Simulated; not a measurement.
Coupled-cluster diagnostics for [FeH6]4- (FeH₆⁴⁻).

Geometry of the singlet (PBE-D4/def2-TZVPD):

```csv
atom,x (Å),y (Å),z (Å)
Fe1,0.0960,-0.1109,-0.1317
H2,-0.3888,1.2545,-0.0199
H3,1.3827,-0.6659,0.3546
H4,-0.6467,-1.3058,-0.6009
H5,0.2758,0.3446,1.2364
H6,-1.1912,-0.1105,0.5427
H7,0.4721,0.5940,-1.3812
```

Correlated methods freeze 5 core orbitals; core or outer-core shells of Fe are correlated, in sets that lack core-valence functions. A multiply charged anion in the gas phase is held together partly by the finite basis. The geometry of the singlet was relaxed on an unsound state (restricted singlet, unstable towards broken spin symmetry). At PBE0-D4/def2-TZVPD a quintet of charge -4 lies 0.99 eV below the restricted singlet, each at its own geometry.

(1) Estimate the CCSD(T) correlation energy, the shares of MP2 and (T), T1 and the reference's ⟨S²⟩ for: charge -4, singlet, own geometry in def2-TZVPPD; and the rough time on 4 threads of Arm Neoverse V2 on a shared host.

## Answers

(1) 
```csv
state,basis,correlation (eV),MP2 share (%),(T) share (%),T1,⟨S²⟩ (pure),wall time,remarks
"charge -4, singlet, own geometry",def2-TZVPPD,-33.066,87.3,14.7,0.265,0.00 (0.00),80 s,"HOMO above zero, flagged by the program, large T1 (0.265), restricted SCF unstable"
```
Customary marks for T1 are 0.02 (closed shells), 0.045 (open shells) and about 0.05 (3d metals). T1 exceeds 0.02 in 1 of 1 rows and 0.045 in 1; the higher it lies, the less the single-reference result can be trusted.
